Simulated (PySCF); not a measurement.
## Ionisation energy of Lr⁷³⁺ by level of theory

Lr⁷³⁺ [Ar] 3d10 4s2 → Lr⁷⁴⁺ [Ar] 3d10 4s1 [4s1/2^1, M_J = 1/2], as a difference of total energies. Calculation: PySCF 2.14, in an even-tempered Gaussian basis (15 s from 16 bohr⁻², ratio 2.8; 14 p from 20 bohr⁻², ratio 2.8; 8 d from 36 bohr⁻², ratio 2.8; 4 f from 79 bohr⁻², ratio 3); the two-component X2C-1e Hamiltonian. Correlated levels: [Ne] frozen; the 66 highest virtual spinors dropped. "Screened" scales the spin-orbit matrix elements by Boettger's factors to mimic the two-electron term; Breit and QED terms are absent.

```tsv
method	ionisation energy (eV)
GHF (spin-free)	6257.0
GMP2 (spin-free)	6259.6
GHF (screened spin-orbit)	6254.0
GMP2 (screened spin-orbit)	6257.1
```

Q: How much does correlation contribute at GMP2 (screened spin-orbit)?

A: 6257.1 − (6254.0) = 3.1 eV, measured against GHF (screened spin-orbit).

Breit and QED terms and the two-electron picture change are absent.

For comparison: 6290 ± 90 eV (theoretical estimate listed by NIST; NIST Atomic Spectra Database, ionization energies).
